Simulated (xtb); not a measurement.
xtb was given this input for triflic acid in a triplet state, an excited state (the ground state is a singlet), at a fixed, unrelaxed geometry:
```
$ xtb mol.xyz --gfn 0 --uhf 2 --json

# file mol.xyz
9

O      1.28650000    -0.33030000    -0.98130000
S      0.68400000     0.44560000     0.25820000
O      1.16040000    -0.15310000     1.45510000
O      0.77870000     1.83740000     0.04040000
C     -1.09730000    -0.06040000     0.03250000
F     -1.85290000     0.41370000     1.00630000
F     -1.55100000     0.37380000    -1.12970000
F     -1.14950000    -1.38820000     0.04620000
H      1.74110000    -1.13850000    -0.72760000
```

Give the partial charges in atom order at the level xtb with GFN0-xTB.

O1 -0.51, S2 0.87, O3 -0.44, O4 -0.38, C5 0.69, F6 -0.21, F7 -0.21, F8 -0.22, H9 0.41

What total energy does GFN0-xTB give?

-27.0447 Eh
